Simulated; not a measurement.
Harmonic frequencies (cm⁻¹) at PBE0-D4/def2-TZVP from the program: 35, 80, 140, 152, 217, 280, 382, 551, 664, 738, 769, 795, 837, 915, 930, 1047, 1171, 1223, 1286, 1292, 1440, 1444, 1453, 1535, 2269, 3049, 3055, 3118, 3141, 3148.

Each molecule was computed in one conformer, which needn't be the lowest.

Question: Which molecule is it?
A. `OC[SiH](F)CF`
B. `C[Si](F)(F)CO`
C. `C[SiH](F)OCF`
D. `CC[Si](O)(F)F`

Answer: C.

Wall-clock times of runs on species here: PBE0-D4/def2-TZVP vibrational analysis (4 runs), 2.4 to 4.3 min each. They ran on 4 threads of Arm Neoverse V2 (where recorded). Some shared hosts; development build.
